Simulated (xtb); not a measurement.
xtb was given this input:
```
$ xtb mol.xyz --gfn 0 --chrg 1 --gbsa thf --json

# file mol.xyz
11

C      1.26954243    -0.51583496     0.42347639
C      0.00914533     0.05602927    -0.04131588
C     -1.26760724    -0.54379591     0.33688306
O      0.08605670     1.08994692    -0.77297584
H      1.18030343    -0.95387353     1.41596058
H      1.54213088    -1.33867750    -0.24775418
H      2.07947599     0.21060167     0.37675653
H     -2.08929776    -0.25830725    -0.31950050
H     -1.52117278    -0.20226655     1.34780334
H     -1.19873495    -1.62886268     0.40901627
H     -0.74764167     1.47342013    -1.11273667
```

Question: Predict the HOMO-LUMO gap from GFN0-xTB with GBSA(thf) (xtb 6.7.1).

Answer: 4.48 eV

Question: What is the computed partial charges in atom order (GFN0-xTB with GBSA(thf))?

Answer: C1 -0.70, C2 0.44, C3 -0.78, O4 -0.57, H5 0.33, H6 0.34, H7 0.39, H8 0.35, H9 0.36, H10 0.35, H11 0.51
